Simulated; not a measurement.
Reactions of `C[SiH](C)[AlH2]`.

Isolated molecules relaxed with PBE0-D4/def2-TZVP; ΔE leaves out vibrations. CBS: MP2 limit from def2 TZ/QZ plus the TZ coupled-cluster correction, frozen cores. This one scheme is used for every species. Double bonds are as drawn, so ΔE can hold a change between cis and trans. DFT in def2-TZVPP. B3LYP here is the variant with VWN-RPA as its local correlation; programs differ in this. def2 core potentials past Kr. For Br, Ge, Sb outer-core shells are correlated without core-valence functions, which leaves a few kJ/mol of doubt a bond. Scalar relativity is left out up to krypton. One conformer a species, not always the lowest.

```tsv
reaction	B3LYP-D4 (kJ/mol)	PBE-D4 (kJ/mol)
`C[SiH](C)[AlH2]` + `CCNC` → `CC[NH][AlH2]` + `C[SiH](C)C`	-179	-163
`C[SiH](C)[AlH2]` + `C[SiH](O)F` → `C[SiH](F)[O][AlH2]` + `C[SiH2]C`	-179	-152
`C[SiH](C)[AlH2]` + `BN` → `BN[SiH](C)C` + `[AlH3]`	-54	-34
`C[SiH](C)[AlH2]` + `Cl[SiH2][S][GeH3]` → `C[SiH](C)S[SiH2]Cl` + `[AlH2][GeH3]`	-68	-64
`C[SiH](C)[AlH2]` + `BN(C)[SiH2]C` → `BN([SiH2]C)[SiH](C)C` + `[CH3][AlH2]`	-137	-118
`C[SiH](C)[AlH2]` + `ClC1=C(Cl)[SiH2]1` → `C[SiH](C)[AlH][Cl]` + `ClC1=C[SiH2]1`	-226	-215
`C[SiH](C)[AlH2]` + HBr → `[AlH2][Br]` + `C[SiH2]C`	-175	-159
`C[SiH](C)[AlH2]` + `C[CH](N)[SbH2]` → `C[SiH]([AlH2])[SbH2]` + `CC(C)N`	-61	-75
`C[SiH](C)[AlH2]` + `C/C=C\[NH][AlH2]` → `C/C=[CH]/[AlH2]` + `C[SiH](C)[NH][AlH2]`	-120	-97
`C[SiH](C)[AlH2]` + `[SiH3]NP` → `C[SiH](C)NP` + `[AlH2][SiH3]`	-24	-24
```

Give the CCSD(T)/CBS values in the same order. (Estimate.)

The calculation gave: -181, -177, -56, -67, -140, -235, -180, -70, -130, -24 kJ/mol.

Largest T1 diagnostic: 0.014, for `C[SiH]([AlH2])[SbH2]`.

Wall-clock times of runs on species here (2 to 21 atoms): PBE-D4/def2-TZVPP single point (30 runs), 0.4 to 11 s each on 2 to 4 threads, plus one NVIDIA H100 GPU for 3 of the runs; PBE0-D4/def2-TZVP vibrational analysis (22 runs), 3.5 s to 4.1 min each on 2 to 4 threads. They ran on various AMD EPYC and Arm Neoverse processors (where recorded). Some hosts and some GPUs were shared, so the times are rough. The program was a development build.
